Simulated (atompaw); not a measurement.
## Cutoff test, zirconium, PAW (atompaw)

atompaw 4.2.0.5 input, output lines left out:

```
Zr 40
LDA-PW scalarrelativistic loggrid 1500 logderivrange -6 5 276
5 5 4 0 0 0
5 1 0
4 2 2
0 0 0
c
c
c
v
v
c
c
v
v
c
v
2
2.90 2.55 2.80 2.75
n
n
y
3.4
n
custom rrkj gramschmidtortho sinc
bessel
1.95
2.90
2.00
2.90
2.90
2.90
```

The pseudo-atom Hamiltonian at the reference potential is diagonalised in spherical Bessel functions j_l(qr) that vanish at 20 bohr, with q² up to the cutoff. All-electron valence levels (Ry): 4s -4.0070, 5s -0.3373, 4p -2.3891, 5p -0.1137, 4d -0.2745.

Task: How do the lowest levels (Ry) of each channel move with the cutoff, and are there ghosts?

Result:

```csv
cutoff (Ry),s #1,s #2,s #3,p #1,p #2,p #3,d #1,f #1,Σ f·Δε (mRy)
8,-3.9213,-0.3372,0.0032,-1.8362,-0.1136,0.0459,-0.2546,0.1033,3528.7
10,-3.9830,-0.3373,0.0032,-2.1805,-0.1136,0.0459,-0.2719,0.1033,1305.1
15,-4.0061,-0.3373,0.0032,-2.3780,-0.1137,0.0459,-0.2743,0.1033,68.8
18,-4.0065,-0.3373,0.0032,-2.3868,-0.1137,0.0459,-0.2744,0.1033,14.6
25,-4.0068,-0.3373,0.0032,-2.3886,-0.1137,0.0459,-0.2745,0.1033,3.5
30,-4.0070,-0.3373,0.0032,-2.3888,-0.1137,0.0459,-0.2745,0.1033,1.6
40,-4.0070,-0.3373,0.0032,-2.3890,-0.1137,0.0459,-0.2745,0.1033,0.4
45,-4.0070,-0.3373,0.0032,-2.3890,-0.1137,0.0459,-0.2745,0.1033,0.3
400,-4.0070,-0.3373,0.0032,-2.3891,-0.1137,0.0459,-0.2745,0.1033,0.0
```

Result: no extra level below or beside the all-electron valence levels (s, p, d, f tested); 10 mRy is reached at 21 Ry and 1 mRy at 35 Ry.

The atompaw run behind this needed 10 s (wall time) on one thread (processor not recorded).
